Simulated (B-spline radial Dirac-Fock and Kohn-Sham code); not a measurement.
EELS cross sections of the Mc N7 edge

System: the free moscovium atom, configuration 1s2 2s2 2p6 3s2 3p6 3d10 4s2 4p6 4d10 4f14 5s2 5p6 5d10 5f14 6s2 6p6 6d10 7s2 7p3 (predicted ground configuration). The computed values come from an atomic code on a B-spline grid: the first Born approximation with generalised oscillator strengths from a Dirac-Hartree-Slater potential (longitudinal and transverse terms; continuum final states only, so no white lines or fine structure). The edge is taken at 1139.6 eV (orbital energy of the model).

Generalised oscillator strength df/dE of the whole subshell in 10⁻³ per eV, against momentum transfer:

| q (1/a₀) | 10 eV above | 20 eV above | 100 eV above | 125 eV above |
| --- | --- | --- | --- | --- |
| 0.0400 | 0.222 | 0.307 | 22.0 | 18.0 |
| 0.0695 | 0.222 | 0.307 | 22.0 | 18.0 |
| 0.121 | 0.222 | 0.308 | 22.0 | 17.9 |
| 0.210 | 0.223 | 0.309 | 22.0 | 17.9 |
| 0.365 | 0.226 | 0.314 | 21.9 | 17.9 |
| 0.634 | 0.236 | 0.330 | 21.6 | 17.7 |
| 1.10 | 0.264 | 0.374 | 21.0 | 17.2 |
| 1.91 | 0.339 | 0.498 | 19.0 | 15.7 |
| 3.33 | 0.501 | 0.772 | 14.4 | 12.1 |
| 5.78 | 0.627 | 1.01 | 6.78 | 5.91 |
| 10.0 | 0.332 | 0.492 | 1.32 | 1.22 |
| 17.5 | 0.0644 | 0.0819 | 0.184 | 0.172 |
| 30.3 | 0.0101 | 0.0123 | 0.0196 | 0.0190 |

As q goes to zero the values tend to the optical oscillator strength. At 125 eV above the edge the largest value on this grid is at q = 0.0400 per a₀; a free electron at rest would take up the loss of 1265 eV at q = 9.64 per a₀, where the Bethe ridge forms once the loss is well above the edge energy.
